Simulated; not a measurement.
Results of a calculation; reference values are marked as such.
Ionisation of the protactinium ion Pa56+, [Ar] 3d10 4s2 4p5, to Pa57+, [Ar] 3d10 4s2 4p4, under several functionals. Scalar-relativistic Kohn-Sham, spin-unpolarised, spherical densities, point nucleus; a radial shooting solver on a logarithmic mesh with Libxc functionals.

\begin{tabular}{lrrrrrr}
functional & E(Pa56+) (hartree) & Exc (hartree) & IE (eV) & -e(HOMO) (eV) & <r> HOMO (bohr) & IE error (eV) \\ \hline
XLYP & -24740.6799 & -338.3918 & 3644.7 & 3609.9 & 0.3078 & +86.7 \\
BLYP & -24739.4803 & -337.2027 & 3644.7 & 3609.8 & 0.3078 & +86.7 \\
exchange-only PBE & -24735.8210 & -333.5580 & 3642.6 & 3607.8 & 0.3079 & +84.6 \\
LDA (Slater exchange, VWN5 correlation) & -24723.5062 & -321.3755 & 3644.5 & 3609.6 & 0.3078 & +86.5 \\
\end{tabular}

NIST Atomic Spectra Database: 3558 eV (theoretical). Closest: exchange-only PBE. The Delta-SCF values span 2.12 eV, the total energies 17.17 hartree. The highest occupied level is 4p. Spin polarisation and multiplet splitting are left out, so open shells lie too high by an amount that depends on their filling. Spin-orbit splitting is averaged out at the scalar-relativistic level.

Beside tabulated values, note that spin-unpolarised runs miss the spin-polarisation part of the exchange energy of open shells, and scalar-relativistic runs lack spin-orbit coupling.

Time and hardware: 8 timed runs behind this took 0.1 to 0.11 s of wall time each (median 0.1 s), on one thread (processor not recorded).
